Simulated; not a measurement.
The protactinium ion Pa86+, 5 electrons, occupied as [He] 2s2 2p1. Calculated with a radial shooting solver on a logarithmic mesh with Libxc functionals: non-relativistic Kohn-Sham, LB94 model potential, spin-polarised, spherical densities, point nucleus; open shells are filled with parallel spins first (spin-orbit coupling, left out, can overturn this in heavy ions); relativity is left out, which matters for an element this heavy.

Normalised radial functions P(r) = r R(r), r in bohr:

r	2s down	2p up	2p down
0.00108	0.5855	0.0172	0.0172
0.001298	0.6896	0.0246	0.0246
0.001572	0.8142	0.0357	0.0357
0.001905	0.9559	0.0516	0.0516
0.002309	1.1144	0.0743	0.0744
0.002797	1.2879	0.1067	0.1068
0.003389	1.4723	0.1525	0.1527
0.004107	1.6604	0.2168	0.2170
0.004976	1.8403	0.3060	0.3063
0.005981	1.9892	0.4224	0.4229
0.007247	2.0968	0.5856	0.5862
0.008781	2.1251	0.8021	0.8030
0.01064	2.0369	1.0828	1.0840
0.01289	1.7916	1.4362	1.4377
0.01562	1.3519	1.8646	1.8665
0.01893	0.6945	2.3592	2.3613
0.02293	-0.1747	2.8932	2.8954
0.02757	-1.1593	3.3960	3.3979
0.0334	-2.2405	3.8400	3.8407
0.04047	-3.2163	4.1121	4.1110
0.04904	-3.8965	4.1233	4.1210
0.05942	-4.1170	3.8185	3.8163
0.072	-3.8108	3.2113	3.2104
0.08724	-3.0630	2.4030	2.4037
0.1057	-2.0999	1.5608	1.5625
0.1271	-1.2303	0.8791	0.8809
0.154	-0.5694	0.3943	0.3957
0.1865	-0.2036	0.1378	0.1385
0.226	-0.0534	0.0356	0.0358

2s down: eigenvalue -26412 eV, 1 radial node at r = 0.0221 bohr, <r> = 0.0673 bohr, 90 % of the charge inside 0.103 bohr. 2p up: eigenvalue -26237 eV, 0 radial nodes, <r> = 0.0564 bohr, 90 % of the charge inside 0.0903 bohr. 2p down (empty): eigenvalue -26185 eV, 0 radial nodes, <r> = 0.0564 bohr, 90 % of the charge inside 0.0903 bohr.

The calculation behind this needed 0.05 s (wall time) on one thread (processor not recorded).
